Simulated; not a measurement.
Reactions of `C[SiH2][SiH](C)F`.

Computed with an electronic-structure code on PBE0-D4/def2-TZVP structures; ΔE is electronic, products minus reactants. CCSD(T)/CBS adds triple-zeta CCSD(T) − MP2 to the extrapolated MP2 energy (def2 sets, frozen cores). This one scheme is used for every species. Each species was taken in one conformer, which may not be the lowest.

(1) Order these by ΔE at CCSD(T)/CBS, lowest first. (An estimate is asked.)
A. `C[SiH2][SiH](C)F` + `[NH2][Al]([NH2])[OH]` → `C[O][Al]([NH2])[NH2]` + `C[SiH2][SiH2]F`
B. `C[SiH2][SiH](C)F` + `BC(C)(F)[SiH3]` → `C[SiH2][SiH](F)[SiH3]` + `BC(C)(C)F`
C. `C[SiH2][SiH](C)F` + H₂ → `C[SiH](F)[SiH3]` + CH₄
D. `C[SiH2][SiH](C)F` + `C[NH][AlH2]` → `C[SiH2][N](C)[AlH2]` + `C[SiH2]F`
E. `C[SiH2][SiH](C)F` + `B[SiH2]C=O` → `B[SiH2][SiH](C)F` + `C[SiH2]C=O`
F. `C[SiH2][SiH](C)F` + `BC` → `CB[SiH](C)F` + `C[SiH3]`

Largest T1 diagnostic: 0.016, for `B[SiH2]C=O`.

Results:

(1) D (-65.0 kJ/mol), C (-28.8 kJ/mol), E (-15.4 kJ/mol), F (+14.3 kJ/mol), B (+26.4 kJ/mol), A (+113.0 kJ/mol).

Wall times of runs on species here: PBE0-D4/def2-TZVP vibrational analysis (16 runs), 0.15 s to 2.9 min each. They ran on 2 to 4 threads of various AMD EPYC, Arm Neoverse and Intel Xeon processors (where recorded). Some shared hosts; development build.
